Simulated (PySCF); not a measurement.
**Telling isomers of C$_{6}$H$_{6}$O$_{3}$ apart by NMR**

All values are calculated (PySCF 2.14): PBE0/pcSseg-1 with gauge-including orbitals, GFN2-xTB geometry. Isolated molecule, non-relativistic, rapidly exchanging positions averaged, single conformer.

References, each an isolated molecule treated in the same way: TMS for 1H and 13C. Where no couplings were computed, multiplicities follow the n + 1 count of equivalent neighbours, and m marks all less simple cases (inequivalent or close neighbours, rings, F or P nearby). Shifts are as computed. Against solution values, carbons near 30 ppm lie about +3 ppm off and those near 130 ppm about +5 ppm. Of 1211 compounds with measured shifts, 218 miss one by over three times the rms of a fit or turn the order of signals round; such compounds aren't used in these exercises. OH and NH positions are gas-phase values without hydrogen bonding to other molecules.

(1) Tabulate the signals of `CC(=O)C1=COC(=O)C1`, `O=C1C=C(CO)C(=O)C1`, `COC(=O)c1ccco1`, `CC(=O)c1ccc(O)o1` and their relative energies.

(2) What is the quickest way to tell CC(=O)C1=COC(=O)C1 from CC(=O)c1ccc(O)o1?

(3) What is the quickest way to tell O=C1C=C(CO)C(=O)C1 from COC(=O)c1ccco1?

(4) What is the quickest way to tell CC(=O)C1=COC(=O)C1 from COC(=O)c1ccco1?

Answers

(1) 
```tsv
SMILES	carbon types	δC	δH	E rel. (kcal/mol)
CC(=O)C1=COC(=O)C1	3×C 1×CH 1×CH2 1×CH3	193.8, 178.6, 160.0, 125.4, 36.2, 31.8	7.82 (s, 1H), 3.26 (s, 2H), 2.19 (s, 3H)	0.0
O=C1C=C(CO)C(=O)C1	3×C 1×CH 2×CH2	207.0, 203.5, 175.4, 148.3, 64.1, 45.9	7.08 (s, 1H), 4.99 (s, 2H), 2.82 (s, 2H), 0.44 (br s, 1H)	10.3
COC(=O)c1ccco1	2×C 3×CH 1×CH3	165.4, 151.8, 150.6, 127.7, 118.7, 53.4	7.68 (m, 1H), 7.57 (m, 1H), 6.80 (m, 1H), 4.05 (s, 3H)	5.1
CC(=O)c1ccc(O)o1	3×C 2×CH 1×CH3	185.5, 166.3, 149.7, 128.7, 91.6, 28.6	7.62 (m, 1H), 5.73 (m, 1H), 5.12 (br s, 1H), 2.30 (s, 3H)	7.3
```

Energies are electronic energies at PBE0/pcSseg-1 on these geometries, without zero-point or thermal terms, each for the one conformer computed, which needn't be the lowest.

(2) Both give the same number of carbon signals, but DEPT or the intensities differ. The first has an sp3 CH2 α to a carbonyl at 36.2 ppm, the second an aromatic CH at 91.6 ppm. Their most deshielded carbons lie at 193.8 and 185.5 ppm.

(3) Both give the same number of carbon signals, but DEPT or the intensities differ. The first has an allylic sp3 CH2 bonded to O at 64.1 ppm, the second a methyl carbon bonded to O (CH3) at 53.4 ppm. Their most deshielded carbons lie at 207.0 and 165.4 ppm. In the proton spectra the most deshielded non-exchanging signals are 7.08 (s, 1H) and 7.68 (m, 1H).

(4) Both give the same number of carbon signals, but DEPT or the intensities differ. The first has an sp3 CH2 α to a carbonyl at 36.2 ppm, the second an aromatic CH at 118.7 ppm. Their most deshielded carbons lie at 193.8 and 165.4 ppm.

Cost: 4 timed runs behind this (PBE0/pcSseg-1 NMR shielding; inputs of 15 atoms) took 25 to 72 s of wall time each, on one thread of AMD EPYC 7571 or Arm Neoverse V1 (where recorded). Some hosts were shared with other jobs.
